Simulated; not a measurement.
Nudged elastic band run: F$_{3}$H$_{5}$OSi$_{2}$

Input:

```yaml
crystal:
  periodic: [false, false, false]
  atoms:
    - { symbol: Si, position_ang: [-0.96881, -0.683365, -0.0314] }
    - { symbol: Si, position_ang: [-0.250998, 1.518392, -0.270294] }
    - { symbol: F, position_ang: [-0.347885, -1.725975, -1.111753] }
    - { symbol: F, position_ang: [-0.717024, -1.327793, 1.438225] }
    - { symbol: F, position_ang: [-2.567562, -0.799552, -0.247359] }
    - { symbol: H, position_ang: [1.614919, -1.063443, 1.185526] }
    - { symbol: O, position_ang: [1.740486, -0.597723, 0.333537] }
    - { symbol: H, position_ang: [0.410007, 1.974254, 0.992417] }
    - { symbol: H, position_ang: [0.698845, 1.612986, -1.423139] }
    - { symbol: H, position_ang: [-1.425361, 2.414624, -0.545005] }
    - { symbol: H, position_ang: [1.813383, -1.322407, -0.320855] }
basis:
  gaussian: { orbitals: "6-31G*" }
hamiltonian:
  xc: pbe
neb:
  order_check: false
  images: 9
  f_tol: 0.05
  max_iterations: 60
  final_atoms:
    - { symbol: Si, position_ang: [-0.63325746, -1.98408338, -0.16390362] }
    - { symbol: Si, position_ang: [0.38950072, 2.173734, 0.09014855] }
    - { symbol: F, position_ang: [-0.86732755, -3.08677175, -1.29179309] }
    - { symbol: F, position_ang: [-1.29675105, -2.51547299, 1.19286088] }
    - { symbol: F, position_ang: [-1.41645016, -0.64031162, -0.56727021] }
    - { symbol: H, position_ang: [1.05900365, 1.0545181, 0.84479944] }
    - { symbol: O, position_ang: [0.97658251, -1.72691295, -0.03079195] }
    - { symbol: H, position_ang: [1.12684652, 3.43730819, 0.40626325] }
    - { symbol: H, position_ang: [0.4631149, 1.88239643, -1.37406868] }
    - { symbol: H, position_ang: [-1.03172967, 2.26948973, 0.54099867] }
    - { symbol: H, position_ang: [1.23046759, -0.86389576, 0.35265676] }
  initial_path:
    images:
      - { positions_ang: [[-0.96881, -0.683365, -0.0314], [-0.250998, 1.518392, -0.270294], [-0.347885, -1.725975, -1.111753], [-0.717024, -1.327793, 1.438225], [-2.567562, -0.799552, -0.247359], [1.614919, -1.063443, 1.185526], [1.740486, -0.597723, 0.333537], [0.410007, 1.974254, 0.992417], [0.698845, 1.612986, -1.423139], [-1.425361, 2.414624, -0.545005], [1.813383, -1.322407, -0.320855]] }
      - { positions_ang: [[-0.92007928, -0.74103172, -0.05848784], [-0.21300956, 1.52125772, -0.25197378], [-0.37213712, -1.82582747, -1.11309853], [-0.7516798, -1.36648212, 1.41629598], [-2.5113189, -0.79960025, -0.30860333], [1.53105568, -0.80253252, 1.01805197], [1.65703635, -0.6783469, 0.29470443], [0.52192394, 1.98930857, 0.94861596], [0.634782, 1.68205843, -1.44008813], [-1.39122838, 2.38983763, -0.39886946], [1.81465508, -1.36864338, -0.10664727]] }
      - { positions_ang: [[-0.87134855, -0.79869845, -0.08557567], [-0.17502113, 1.52412344, -0.23365357], [-0.39638925, -1.92567993, -1.11444406], [-0.7863356, -1.40517124, 1.39436695], [-2.4550758, -0.7996485, -0.36984765], [1.44719236, -0.54162203, 0.85057793], [1.5735867, -0.7589708, 0.25587187], [0.63384088, 2.00436314, 0.90481492], [0.57071901, 1.75113086, -1.45703727], [-1.35709577, 2.36505126, -0.25273392], [1.81592715, -1.41487975, 0.10756047]] }
      - { positions_ang: [[-0.82261783, -0.85636517, -0.11266351], [-0.13703269, 1.52698916, -0.21533335], [-0.42064137, -2.0255324, -1.11578959], [-0.82099141, -1.44386036, 1.37243793], [-2.3988327, -0.79969674, -0.43109198], [1.36332904, -0.28071155, 0.6831039], [1.49013706, -0.8395947, 0.2170393], [0.74575783, 2.01941771, 0.86101389], [0.50665601, 1.8202033, -1.4739864], [-1.32296315, 2.34026488, -0.10659838], [1.81719923, -1.46111613, 0.3217682]] }
      - { positions_ang: [[-0.7738871, -0.91403189, -0.13975134], [-0.09904426, 1.52985488, -0.19701314], [-0.44489349, -2.12538487, -1.11713513], [-0.85564721, -1.48254948, 1.35050891], [-2.34258961, -0.79974499, -0.4923363], [1.27946572, -0.01980106, 0.51562987], [1.40668741, -0.9202186, 0.17820673], [0.85767477, 2.03447228, 0.81721285], [0.44259301, 1.88927573, -1.49093553], [-1.28883054, 2.31547851, 0.03953715], [1.8184713, -1.50735251, 0.53597593]] }
      - { positions_ang: [[-0.72515638, -0.97169861, -0.16683918], [-0.06105582, 1.5327206, -0.17869292], [-0.46914562, -2.22523733, -1.11848066], [-0.89030301, -1.5212386, 1.32857988], [-2.28634651, -0.79979324, -0.55358063], [1.1956024, 0.24110942, 0.34815583], [1.32323776, -1.0008425, 0.13937417], [0.96959171, 2.04952685, 0.77341181], [0.37853002, 1.95834816, -1.50788467], [-1.25469792, 2.29069214, 0.18567269], [1.81974338, -1.55358888, 0.75018367]] }
      - { positions_ang: [[-0.7067766, -1.17417557, -0.16625207], [0.02905549, 1.66092328, -0.12492463], [-0.548782, -2.39754422, -1.15314314], [-0.97159262, -1.72008548, 1.30143608], [-2.11236724, -0.76789692, -0.55631855], [1.16828265, 0.40379116, 0.44748455], [1.25390671, -1.14605659, 0.10534094], [1.00104267, 2.32708312, 0.6999821], [0.39544699, 1.94315781, -1.48112147], [-1.21010427, 2.28645166, 0.25673789], [1.70188822, -1.41565026, 0.67067828]] }
      - { positions_ang: [[-0.68839681, -1.37665252, -0.16566496], [0.1191668, 1.78912596, -0.07115633], [-0.62841839, -2.5698511, -1.18780563], [-1.05288223, -1.91893236, 1.27429228], [-1.93838797, -0.73600059, -0.55905646], [1.1409629, 0.56647289, 0.54681328], [1.18457566, -1.29127068, 0.07130772], [1.03249363, 2.60463939, 0.62655239], [0.41236397, 1.92796747, -1.45435827], [-1.16551062, 2.28221117, 0.32780308], [1.58403306, -1.27771163, 0.5911729]] }
      - { positions_ang: [[-0.67001703, -1.57912947, -0.16507784], [0.2092781, 1.91732864, -0.01738804], [-0.70805478, -2.74215798, -1.22246812], [-1.13417183, -2.11777923, 1.24714848], [-1.7644087, -0.70410427, -0.56179438], [1.11364315, 0.72915463, 0.646142], [1.11524461, -1.43648477, 0.0372745], [1.06394459, 2.88219566, 0.55312267], [0.42928095, 1.91277712, -1.42759508], [-1.12091697, 2.27797069, 0.39886828], [1.4661779, -1.13977301, 0.51166752]] }
      - { positions_ang: [[-0.65163724, -1.78160643, -0.16449073], [0.29938941, 2.04553132, 0.03638026], [-0.78769116, -2.91446486, -1.2571306], [-1.21546144, -2.31662611, 1.22000468], [-1.59042943, -0.67220795, -0.56453229], [1.0863234, 0.89183637, 0.74547072], [1.04591356, -1.58169886, 0.00324128], [1.09539555, 3.15975192, 0.47969296], [0.44619792, 1.89758678, -1.40083188], [-1.07632332, 2.27373021, 0.46993347], [1.34832275, -1.00183439, 0.43216214]] }
      - { positions_ang: [[-0.63325746, -1.98408338, -0.16390362], [0.38950072, 2.173734, 0.09014855], [-0.86732755, -3.08677175, -1.29179309], [-1.29675105, -2.51547299, 1.19286088], [-1.41645016, -0.64031162, -0.56727021], [1.05900365, 1.0545181, 0.84479944], [0.97658251, -1.72691295, -0.03079195], [1.12684652, 3.43730819, 0.40626325], [0.4631149, 1.88239643, -1.37406868], [-1.03172967, 2.26948973, 0.54099867], [1.23046759, -0.86389576, 0.35265676]] }
```

Launched with:

```bash
$ dft run input.yaml --threads 2 --pin off --max-ram 3072MiB --backend cpu --events-out ev --progress --plain --runs-dir out
```

Output, in part (warnings, iteration lines, the closing report on the highest movable image, with atoms numbered from 0):

```
NEB end point (image 0): max|allowed force component| = 8.224e-3 eV/Å (the criterion of neb.relax_end_points is 1.000e-2)
NEB end point (image 10): max|allowed force component| = 2.943e-2 eV/Å (the criterion of neb.relax_end_points is 1.000e-2)
NEB iter   1: max|band force component| = 5.247e1 eV/Å  barrier→ = 9.9456 eV  barrier← = 10.7287 eV  Δτ_max = 0.2000 Å  (304 SCF iters)
NEB iter   2: max|band force component| = 2.718e1 eV/Å  barrier→ = 4.3351 eV  barrier← = 5.1182 eV  Δτ_max = 0.2000 Å  (295 SCF iters)
NEB iter   3: max|band force component| = 8.455e0 eV/Å  barrier→ = 1.8544 eV  barrier← = 2.6375 eV  Δτ_max = 0.2000 Å  (262 SCF iters)
NEB iter   4: max|band force component| = 3.363e0 eV/Å  barrier→ = 1.7310 eV  barrier← = 2.5141 eV  Δτ_max = 0.2000 Å  (254 SCF iters)
NEB iter   5: max|band force component| = 1.780e0 eV/Å  barrier→ = 1.6322 eV  barrier← = 2.4154 eV  Δτ_max = 0.2000 Å  (248 SCF iters)
NEB iter   6: max|band force component| = 2.658e0 eV/Å  barrier→ = 1.2834 eV  barrier← = 2.0665 eV  Δτ_max = 0.0992 Å  (256 SCF iters)
NEB iter   7: max|band force component| = 8.252e-1 eV/Å  barrier→ = 1.2453 eV  barrier← = 2.0284 eV  Δτ_max = 0.1802 Å  (244 SCF iters)
NEB iter   8: max|band force component| = 1.086e0 eV/Å  barrier→ = 1.2449 eV  barrier← = 2.0280 eV  CI = image 6  Δτ_max = 0.2000 Å  (245 SCF iters)
NEB iter   9: max|band force component| = 4.906e-1 eV/Å  barrier→ = 1.6977 eV  barrier← = 2.4809 eV  CI = image 6  Δτ_max = 0.1394 Å  (249 SCF iters)
NEB iter  10: max|band force component| = 4.448e-1 eV/Å  barrier→ = 1.7076 eV  barrier← = 2.4908 eV  CI = image 6  Δτ_max = 0.1235 Å  (244 SCF iters)
NEB iter  11: max|band force component| = 4.064e-1 eV/Å  barrier→ = 1.7026 eV  barrier← = 2.4857 eV  CI = image 6  Δτ_max = 0.0882 Å  (242 SCF iters)
NEB iter  12: max|band force component| = 3.033e-1 eV/Å  barrier→ = 1.6964 eV  barrier← = 2.4795 eV  CI = image 6  Δτ_max = 0.1018 Å  (241 SCF iters)
NEB iter  13: max|band force component| = 1.647e-1 eV/Å  barrier→ = 1.6877 eV  barrier← = 2.4708 eV  CI = image 6  Δτ_max = 0.0592 Å  (237 SCF iters)
NEB iter  14: max|band force component| = 1.959e-1 eV/Å  barrier→ = 1.6843 eV  barrier← = 2.4674 eV  CI = image 6  Δτ_max = 0.0297 Å  (241 SCF iters)
NEB iter  15: max|band force component| = 1.872e-1 eV/Å  barrier→ = 1.6809 eV  barrier← = 2.4640 eV  CI = image 6  Δτ_max = 0.0297 Å  (241 SCF iters)
NEB iter  16: max|band force component| = 1.462e-1 eV/Å  barrier→ = 1.6767 eV  barrier← = 2.4598 eV  CI = image 6  Δτ_max = 0.0297 Å  (243 SCF iters)
NEB iter  17: max|band force component| = 1.394e-1 eV/Å  barrier→ = 1.6730 eV  barrier← = 2.4561 eV  CI = image 6  Δτ_max = 0.0297 Å  (240 SCF iters)
NEB iter  18: max|band force component| = 1.353e-1 eV/Å  barrier→ = 1.6698 eV  barrier← = 2.4529 eV  CI = image 6  Δτ_max = 0.0297 Å  (235 SCF iters)
NEB iter  19: max|band force component| = 1.242e-1 eV/Å  barrier→ = 1.6670 eV  barrier← = 2.4501 eV  CI = image 6  Δτ_max = 0.0297 Å  (235 SCF iters)
NEB iter  20: max|band force component| = 1.158e-1 eV/Å  barrier→ = 1.6645 eV  barrier← = 2.4476 eV  CI = image 6  Δτ_max = 0.0297 Å  (233 SCF iters)
NEB iter  21: max|band force component| = 9.666e-2 eV/Å  barrier→ = 1.6623 eV  barrier← = 2.4455 eV  CI = image 6  Δτ_max = 0.0594 Å  (241 SCF iters)
NEB iter  22: max|band force component| = 9.250e-2 eV/Å  barrier→ = 1.6593 eV  barrier← = 2.4425 eV  CI = image 6  Δτ_max = 0.0593 Å  (232 SCF iters)
NEB iter  23: max|band force component| = 1.039e-1 eV/Å  barrier→ = 1.6584 eV  barrier← = 2.4415 eV  CI = image 6  Δτ_max = 0.0593 Å  (236 SCF iters)
NEB iter  24: max|band force component| = 1.058e-1 eV/Å  barrier→ = 1.6576 eV  barrier← = 2.4407 eV  CI = image 6  Δτ_max = 0.0592 Å  (240 SCF iters)
NEB iter  25: max|band force component| = 9.448e-2 eV/Å  barrier→ = 1.6573 eV  barrier← = 2.4404 eV  CI = image 6  Δτ_max = 0.0592 Å  (226 SCF iters)
NEB iter  26: max|band force component| = 7.832e-2 eV/Å  barrier→ = 1.6572 eV  barrier← = 2.4404 eV  CI = image 6  Δτ_max = 0.0544 Å  (212 SCF iters)
NEB iter  27: max|band force component| = 9.120e-2 eV/Å  barrier→ = 1.6572 eV  barrier← = 2.4403 eV  CI = image 6  Δτ_max = 0.0273 Å  (212 SCF iters)
NEB iter  28: max|band force component| = 8.636e-2 eV/Å  barrier→ = 1.6571 eV  barrier← = 2.4402 eV  CI = image 6  Δτ_max = 0.0274 Å  (215 SCF iters)
NEB iter  29: max|band force component| = 5.987e-2 eV/Å  barrier→ = 1.6571 eV  barrier← = 2.4402 eV  CI = image 6  Δτ_max = 0.0273 Å  (227 SCF iters)
NEB iter  30: max|band force component| = 3.257e-2 eV/Å  barrier→ = 1.6570 eV  barrier← = 2.4402 eV  CI = image 6  Δτ_max = 0.0000 Å  (482 SCF iters)
Total energy: -26018.10650945 eV, -956.1477785161 hartree
Atom 0 at    -0.438120    -1.044109    -0.163082 Å, force    -0.004030    -0.003278    -0.003218 eV/Å
Atom 1 at     0.008212     1.562837    -0.192750 Å, force     0.000215     0.003045     0.000254 eV/Å
Atom 2 at    -0.175401    -1.841601    -1.535036 Å, force    -0.000848    -0.001240     0.001856 eV/Å
Atom 3 at    -0.951467    -1.957013     1.078617 Å, force     0.001633    -0.000519    -0.003251 eV/Å
Atom 4 at    -1.875709    -0.325510    -0.503145 Å, force     0.003338     0.000691     0.002553 eV/Å
Atom 5 at     0.902356     0.074005     0.372421 Å, force     0.002857    -0.001899     0.000388 eV/Å
Atom 6 at     1.313843    -1.140420     0.430727 Å, force    -0.004274     0.005837     0.002960 eV/Å
Atom 7 at     1.278410     2.326397     0.084384 Å, force     0.001017    -0.000403     0.000252 eV/Å
Atom 8 at    -0.336649     1.770872    -1.632614 Å, force    -0.000437    -0.001034    -0.000740 eV/Å
Atom 9 at    -1.058054     2.083928     0.715395 Å, force    -0.000279    -0.000683    -0.000047 eV/Å
Atom 10 at     1.332580    -1.509389     1.344983 Å, force     0.000807    -0.000517    -0.001007 eV/Å
Dipole moment:     0.349126     0.172348     0.411628 e Å
```

The forces met the threshold. Neighbouring images differ by up to 1.6 eV, so the band resolves the path poorly. A vibrational analysis at the climbing image gives one clearly imaginary mode, 1155i cm⁻¹: a first-order saddle point. The orbitals stay closed-shell, which can raise the energy where a bond breaks towards radicals; this wasn't checked here.

Final band (atoms are numbered from 1 in the order of the input):

```tsv
image	path coordinate (Å)	energy (kcal/mol)	Si1–Si2 (Å)	H6–O7 (Å)	Si1–O7 (Å)
0	0.00	0.0	2.33	0.98	2.74
1	0.94	0.7	2.33	0.98	2.70
2	1.89	1.2	2.33	0.98	2.68
3	2.83	2.6	2.33	0.98	2.66
4	3.77	3.7	2.33	0.98	2.64
5	4.72	10.5	2.38	0.99	2.18
6	5.66	38.2	2.65	1.28	1.85
7	6.72	0.5	3.32	1.95	1.66
8	7.78	-15.3	3.94	2.43	1.64
9	8.84	-17.8	4.29	2.87	1.64
10	9.90	-18.1	4.29	2.92	1.64
```

Run time: 9.1 min on 2 threads of Arm Neoverse V2 (shared host), peak memory 0.15 GiB.
